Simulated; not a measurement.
Reactions of CH₅InO, SMILES `C[O][InH2]`.

Program: an electronic-structure code. Geometries: PBE0-D4/def2-TZVP. ΔE: electronic, gas phase. CCSD(T)/CBS adds triple-zeta CCSD(T) − MP2 to the extrapolated MP2 energy (def2 sets, frozen cores). This one scheme is used for every species, atoms too. DFT in def2-TZVPP. Open shells (•) are unrestricted, without spin–orbit coupling. Spin–orbit coupling would lower the free atoms: a little for C, O; strongly for In. Elements past krypton have def2 core potentials. Bonds to As, Br, In are less sure, by a few kJ/mol each and by 10 to 20 or more in all where they break to atoms, as the def2 sets lack core-valence functions. Scalar relativity is left out up to krypton. One conformer a species, not always the lowest.

| reaction | B97M-V (kJ/mol) |
| --- | --- |
| `C[O][InH2]` + `[AsH3]` → `[AsH2][InH2]` + CH₃OH | -25 |
| `C[O][InH2]` → C• + 5 H• + In• + O• | 2454 |
| `C[O][InH2]` + `CC(C)(C)N` → `CC(C)(C)[NH][InH2]` + CH₃OH | 23 |
| `C[O][InH2]` + H–F → `[F][InH2]` + CH₃OH | -47 |
| `C[O][InH2]` → H• + `C[O][InH]`• | 319 |
| `C[O][InH2]` + `[CH3]`• → `C[O][InH]`• + CH₄ | -150 |
| `C[O][InH2]` + `C[SiH3]` → `[SiH3][CH2][InH2]` + CH₃OH | 59 |
| `C[O][InH2]` + `OB(O)Br` → `COB(O)Br` + `[OH][InH2]` | -6 |
| `C[O][InH2]` + H₂ → `[InH3]` + CH₃OH | 13 |
| `C[O][InH2]` + `N=CO` → `COC=N` + `[OH][InH2]` | -15 |

Give the CCSD(T)/CBS values in the same order. (Estimate.)

The program gave: -37, 2452, 11, -36, 319, -153, 47, -10, 26, -18 kJ/mol.

Largest T1 diagnostic: 0.020, for `C[O][InH]`•.

Wall times of runs on species here (2 to 18 atoms): PBE0-D4/def2-TZVPP single point (20 runs), 0.05 to 6.5 s each on 2 to 4 threads, plus one NVIDIA H100 GPU for one of the runs; PBE0-D4/def2-TZVP vibrational analysis (19 runs), 0.15 s to 5.1 min each on 2 to 4 threads. They ran on various AMD EPYC and Arm Neoverse processors (where recorded). Some hosts and some GPUs were shared with other jobs. The program was a development build.
